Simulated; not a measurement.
Task: Ac+, 88 electrons, occupied as [Rn] 7s2. Method: Dirac Kohn-Sham, exchange-only PBE, spin-unpolarised, spherical densities, finite nucleus; Fermi nuclear charge, rms radius 5.6697 fm; computed with a radial shooting solver on a logarithmic mesh with Libxc functionals. Some entries of the table are withheld. Estimate them.

orbital,occ.,eigenvalue (eV),<1/r> (bohr^-1)
1s1/2,2,-106764.3,115.6
2s1/2,2,-19695.30,(1)
2p1/2,2,-18986.64,29.00
2p3/2,4,-15737.04,21.93
3s1/2,2,-4914.537,10.60
3p1/2,2,-4589.233,10.51
3p3/2,4,-3847.270,8.649
3d3/2,4,-3319.990,8.552
3d5/2,6,-3166.875,8.163
4s1/2,2,-1224.787,4.534
4p1/2,2,(2),4.427
4p3/2,4,(3),3.784
4d3/2,4,-653.6717,3.600
4d5/2,6,-618.4292,3.464
4f5/2,6,(4),3.180
4f7/2,8,(5),3.129
5s1/2,2,-266.9783,1.980
5p1/2,2,-212.0622,1.868
5p3/2,4,-169.4172,1.633
5d3/2,4,-89.1470,(6)
5d5/2,6,-82.9784,(7)
6s1/2,2,-46.1813,0.8257
6p1/2,2,-30.9144,0.7261
6p3/2,4,-24.1297,0.6323
7s1/2,2,-8.5443,0.3136
6d3/2,0,-7.6248,0.4100
6d5/2,0,-7.1562,0.3919
7p1/2,0,-5.6352,0.2525
7p3/2,0,-4.8687,0.2245

Result: 
(1) 2s1/2 <1/r> (bohr^-1): 29.03
(2) 4p1/2 eigenvalue (eV): -1079.127
(3) 4p3/2 eigenvalue (eV): -889.0596
(4) 4f5/2 eigenvalue (eV): -309.9540
(5) 4f7/2 eigenvalue (eV): -301.0784
(6) 5d3/2 <1/r> (bohr^-1): 1.402
(7) 5d5/2 <1/r> (bohr^-1): 1.352

The calculation behind this took 0.23 s (wall time) on one thread (processor not recorded).
